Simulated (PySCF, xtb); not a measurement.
Si(Cl)2(H)(NHMe) (CH₅Cl₂NSi), SMILES CN[SiH](Cl)Cl.

GFN2-xTB in xtb 6.7.1 at its own geometry gives an orbital gap of 5.90 eV and a dipole moment of 3.16 D.

Geometry optimised at PBE0-D3(BJ)/def2-SVP. Other conformers were not sampled.

Problem. What does PBE0/def2-TZVP run with PySCF give? (The exact figures need the calculation; the answer reports its results.)

Solution. gap 7.83 eV (levels -7.47 and 0.36 eV), dipole 2.47 D.
